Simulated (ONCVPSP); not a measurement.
**curium (Cm), ONCV: configuration errors across variants**

```
Element                 : curium
Generator               : ONCVPSP 4.0.1
Type                    : optimised norm-conserving Vanderbilt (ONCV)
Functional              : PBE
Relativity              : non-relativistic
Frozen core             : [Xe] 4f14
Valence charge          : 28
Reference configuration : 5d10 5f7 6s2 6p6 6d1 (charge +2)
Partial waves           : 6s: rc 2.10 bohr, ncon 4, nbas 8, qcut 4.8 1/bohr, 3 projectors, debl 3.3 Ha; 6p: rc 1.90 bohr, ncon 4, nbas 8, qcut 3.8 1/bohr, 2 projectors, debl 2.2 Ha; 5d+6d: rc 1.30 bohr, ncon 5, nbas 9, qcut 11.5 1/bohr, 2 projectors; 5f: rc 1.30 bohr, ncon 5, nbas 9, qcut 12 1/bohr, 3 projectors, debl 1.5 Ha
Local potential         : polynomial inside 1.30 bohr (lpopt 3, dvloc0 0 Ha)
Core correction         : Teter function, fcfact 4.5, rcfact 1.7
```

All-electron excitation energies from the reference (eV): (1) 5d10 5f7 6s2 6p6 6d1 7s2 -16.473; (2) 5d10 5f7 6s2 6p6 6d1 7s1 -10.661; (3) 5d10 5f7 6s2 6p6 6d0 19.700; (4) 5d10 5f7 6s2 6p6 6d1 7s1.5 -14.141.

2 further variants failed, have other tests or too few solved ones, and are left out.

A true bound ghost makes a file unfit for plane-wave use even where its test errors are small: the radial tests pick states by their node count and pass the ghost by.

Errors AE − PS in meV (a dash: test not solved or not reliable):

| change | (1) | (2) | (3) | (4) | bound ghosts | GHOST(+) flags above zero |
| --- | --- | --- | --- | --- | --- | --- |
| base | -0.2 | +0.1 | -2.2 | 0.0 | none | s, p |
| d: qcut 8.9 | -0.1 | +0.1 | -2.0 | 0.0 | none | s, p |
| d: rc 1.78 | -0.2 | +0.1 | -2.0 | 0.0 | none | s, p |
| core correction Teter function, fcfact 4.5, rcfact 1.38 | 0.0 | +0.2 | -1.6 | +0.1 | none | s, p |
| local potential polynomial inside 0.85 bohr (lpopt 5, dvloc0 3 Ha) | -0.4 | -0.1 | -2.2 | -0.3 | s, p | s |
| f: debl 4.55 | -0.2 | +0.1 | -2.2 | 0.0 | none | s, p |
| core correction Teter function, fcfact 6.4, rcfact 1.7 | -0.2 | +0.1 | -2.4 | -0.1 | none | s, p |
| d: rc 1.92 | -0.2 | +0.1 | -1.9 | 0.0 | none | s, p |

Question: Give the same row for: core correction polynomial model core, fcfact 0.35.

Answer: 0.0, +0.2, -1.8, +0.1; bound ghosts: none; GHOST(+) flags above zero: s, p.

Time and hardware: 9 timed runs behind this took 8.3 to 9.2 s of wall time each (median 8.7 s), on one thread (processor not recorded).
